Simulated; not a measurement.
Reactions of Cl2GeH3In (`[Cl][In]([Cl])[GeH3]`).

Gas-phase electronic energies from the program, PBE0-D4/def2-TZVP geometries. CCSD(T)/CBS adds triple-zeta CCSD(T) − MP2 to the extrapolated MP2 energy (def2 sets, frozen cores). This one scheme is used for every species. Functionals use def2-TZVPP. def2 core potentials past Kr. For Ge, In outer-core shells are correlated without core-valence functions, which leaves a few kJ/mol of doubt a bond. Scalar relativity is left out up to krypton. One conformer a species, not always the lowest.

```csv
reaction,ωB97X-V (kJ/mol),HF/CBS(def2) (kJ/mol),CCSD(T)/CBS(def2) (kJ/mol)
`[Cl][In]([Cl])[GeH3]` + `O[SiH3]` → `[SiH3][O][In]([Cl])[Cl]` + GeH₄,32,22,33
`[Cl][In]([Cl])[GeH3]` + `O[SiH2]S` → `O[SiH2][S][GeH3]` + `[Cl][InH][Cl]`,14,13,20
`[Cl][In]([Cl])[GeH3]` + `CNC` → `C[N](C)[In]([Cl])[Cl]` + GeH₄,59,69,55
`[Cl][In]([Cl])[GeH3]` + `S[S][GeH3]` → `[GeH3][S][GeH3]` + `[SH][In]([Cl])[Cl]`,-108,-123,-110
`[Cl][In]([Cl])[GeH3]` + `CCO` → `OC[CH2][GeH3]` + `[Cl][InH][Cl]`,80,84,83
`[Cl][In]([Cl])[GeH3]` + `OCS` → `OC[S][GeH3]` + `[Cl][InH][Cl]`,12,14,18
`[Cl][In]([Cl])[GeH3]` + `NB(O)F` → `OB(F)[NH][GeH3]` + `[Cl][InH][Cl]`,45,39,53
`[Cl][In]([Cl])[GeH3]` + `FCF` → `F[CH](F)[GeH3]` + `[Cl][InH][Cl]`,98,109,109
```

Largest T1 diagnostic: 0.014, for `[SiH3][O][In]([Cl])[Cl]`.

Wall times of runs on species here: PBE0-D4/def2-TZVP vibrational analysis (16 runs), 7 s to 3.4 min each. They ran on 2 to 4 threads of various AMD EPYC, Arm Neoverse and Intel Xeon processors (where recorded), plus one NVIDIA H100 GPU for one of the runs. Some shared hosts and GPUs; development build.
